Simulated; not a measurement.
Question: Spin polarisation of the 6p5 shell in At. Start: [Hg] 6p(up 2.5, down 2.5); electrons of 6p are moved from spin down to spin up, other shells keep equal spins. All-electron calculation, scalar-relativistic Kohn-Sham, PBE, spin-polarised, spherical densities, point nucleus. Program: a radial shooting solver on a logarithmic mesh with Libxc functionals. Estimate the energy gained and the exchange splitting at a moment of 1 Bohr magnetons.

Answer: At moment 1 the spin-polarisation energy is -0.146 eV and the 6p exchange splitting 0.583 eV, that is 0.583 eV per Bohr magneton; E = -I m^2/4 would give I = 0.583 eV.

Two timed runs behind this needed 0.43 s of wall time each, on one thread (processor not recorded).
